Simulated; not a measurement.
Calculation: r2SCAN/aug-cc-pVTZ // PBE0-D3(BJ)/def2-TZVPD.

Input:
```yaml
crystal:
  periodic: [false, false, false]
  atoms:
    - { symbol: C, position_ang: [-0.645597, -0.00035, 0.049028] }
    - { symbol: Al, position_ang: [1.291614, -0.026158, 0.649921] }
    - { symbol: H, position_ang: [-0.880693, 0.908546, -0.517877] }
    - { symbol: H, position_ang: [-1.31932, -0.03048, 0.912356] }
    - { symbol: H, position_ang: [-0.884208, -0.864793, -0.582315] }
    - { symbol: H, position_ang: [2.438205, 0.013235, -0.511112] }
basis:
  gaussian: { orbitals: aug-cc-pVTZ }
hamiltonian:
  xc: r2scan
total_charge: -1
magnetization:
  spin_polarized: true
  initial_magnetization: 2
```

Output:

```
WARN dft: RAYON_NUM_THREADS=2 ignored (pool sized by the plan → 2); use --threads N
Functional definition: r2SCAN
805 factors; their error is unknown
mean field evaluation 1: about -7694.2209 eV, gradient 2.4e1 eV
mean field evaluation 2: about -7690.0316 eV, gradient 3.5e1 eV
mean field evaluation 4: about -7697.2769 eV, gradient 1.1e0 eV
mean field evaluation 8: about -7697.2894 eV, gradient 4.9e-2 eV
mean field evaluation 16: about -7697.2715 eV, gradient 5.5e-5 eV
mean field evaluation 32: about -7696.6085 eV, gradient 1.6e0 eV
mean field -7697.27149474 eV, -282.8695100337 hartree, gradient 5.5e-5 eV, S^2 2.003147; 6 other end points of the search recorded, 0 dependent functions left out
reference -7697.27158912 eV, -282.8695135020 hartree; 13, 11 occupied and 175, 177 virtual orbitals, 805 factors
Total energy: -7697.27158912 eV, -282.8695135020 hartree
```
